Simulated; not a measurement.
Harmonic frequencies (cm⁻¹) at PBE0-D4/def2-TZVP from the program: 72, 117, 157, 205, 272, 359, 501, 513, 672, 701, 727, 745, 864, 928, 932, 935, 2124, 2233, 2247, 2256, 3888.

Each molecule was computed in one conformer, which needn't be the lowest.

(1) Which molecule is it?
A. `[OH][GeH]([F])[SiH3]`
B. `[Cl][GeH2][GeH3]`
C. `[F][GeH2][O][SiH3]`
D. `F[SiH2][O][GeH3]`

Answers

(1) A.

Wall-clock times of runs on species here: PBE0-D4/def2-TZVP vibrational analysis (4 runs), 91 to 99 s each. They ran on 4 threads of Arm Neoverse V1 or Arm Neoverse V2 (where recorded). Some shared hosts; development build.
